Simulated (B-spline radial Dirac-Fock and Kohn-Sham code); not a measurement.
## Scattering functions of Bh⁹⁷⁺

System: the Bh⁹⁷⁺ ion, configuration [He] 2s2 2p6 (predicted ground configuration).

The run's input, task.json:

```json
{"items": [{
  "Z": 107,
  "q": 97,
  "cfg": [[1, 0, 2], [2, 0, 2], [2, 1, 6]],
  "A": 270,
  "rrms": 5.9733,
  "do": ["scatter"],
  "s": [0.0, 0.1, 0.12, 0.15, 0.18, 0.22, 0.26, 0.32, 0.39, 0.48, 0.58, 0.71, 0.86, 1.05, 1.28, 1.56, 1.9, 2.31, 2.82, 3.44, 4.19, 5.1, 6.21],
  "pz": [0, 0.1, 0.2, 0.3, 0.4, 0.5, 0.6, 0.8, 1.0, 1.2, 1.4, 1.6, 1.8, 2.0, 2.5, 3.0, 4.0, 5.0, 7.0, 10.0, 15.0, 20.0, 30.0, 40.0, 60.0, 100.0],
  "hv_scatter": [1000, 8047.8, 10000, 17479.3, 100000, 200000, 500000, 1000000]
}]}
```

Run with: `python xray_run.py task.json out`

The computed values come from a radial B-spline solver: Dirac-Fock orbitals of the configuration average with a finite nucleus. f₀ is the Fourier transform of the spherical electron density, S the Waller-Hartree incoherent function, and s = sin θ/λ. The electron scattering factor follows from the Mott-Bethe formula f_e = 0.023934 Å⁻¹·(Z − f₀)/s².

| s (Å⁻¹) | f₀ | S | f_e (Å) |
| --- | --- | --- | --- |
| 0 | 10.000 | 0.000 | – |
| 0.1 | 9.999 | 0.002 | 232.163 |
| 0.12 | 9.998 | 0.002 | 161.225 |
| 0.15 | 9.997 | 0.004 | 103.185 |
| 0.18 | 9.996 | 0.005 | 71.657 |
| 0.22 | 9.993 | 0.008 | 47.970 |
| 0.26 | 9.991 | 0.011 | 34.346 |
| 0.32 | 9.986 | 0.017 | 22.675 |
| 0.39 | 9.980 | 0.025 | 15.267 |
| 0.48 | 9.969 | 0.038 | 10.080 |
| 0.58 | 9.955 | 0.055 | 6.905 |
| 0.71 | 9.932 | 0.082 | 4.609 |
| 0.86 | 9.901 | 0.121 | 3.142 |
| 1.05 | 9.853 | 0.179 | 2.109 |
| 1.28 | 9.782 | 0.264 | 1.420 |
| 1.56 | 9.679 | 0.387 | 0.957 |
| 1.9 | 9.530 | 0.565 | 0.646 |
| 2.31 | 9.316 | 0.815 | 0.438 |
| 2.82 | 9.006 | 1.172 | 0.295 |
| 3.44 | 8.574 | 1.659 | 0.199 |
| 4.19 | 7.991 | 2.293 | 0.135 |
| 5.1 | 7.235 | 3.084 | 0.092 |
| 6.21 | 6.303 | 4.016 | 0.062 |

f₀ starts at the number of electrons, 10. The sum of ⟨r²⟩ over the electrons is 0.01831 bohr². For an ion f_e diverges as s goes to zero, because of the net charge.
